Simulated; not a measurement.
The gradient vanishes at this geometry of CH5 (charge -1), reached from a start meant as [CH5]−, here a trigonal bipyramid: a planar CH3 with two long axial C–H contacts of 1.66 Å (point group D3h).

```xyz
6

C      0.0000     0.0000     0.0000
H      0.0000     0.0000     1.0782
H      1.6615     0.0000    -0.0001
H      0.0000     0.9337    -0.5390
H     -1.6615     0.0000    -0.0001
H      0.0000    -0.9337    -0.5390
```
Charge -1, spin multiplicity 1.

Problem. Is this stationary point a minimum or a saddle point for PBE-D3(BJ)/def2-TZVPD, restricted? Give the evidence from the Hessian.

Solution. First-order saddle, 1264i cm⁻¹. Harmonic wavenumbers (cm⁻¹): 1264i, 784, 784, 1035, 1052, 1054, 1054, 1314, 1314, 3121, 3306, 3306. The lowest imaginary mode moves mainly H3, H5. Stepping along it and relaxing lowers the energy by 151.6 kJ/mol: it ends as a complex of CH4 + H (closest contact H2···H3 2.9 Å, total charge -1), and the point group is then C3v (saddle of order 2, 136i, 135i cm⁻¹). Further pushes lead 13.85 kJ/mol lower still, to a minimum (complex of CH4 + H (closest contact H···H 1.9 Å, total charge -1); C3v). The finite-difference Hessian keeps the D3 coordination weights fixed. Which piece holds the charge is not read from the run.
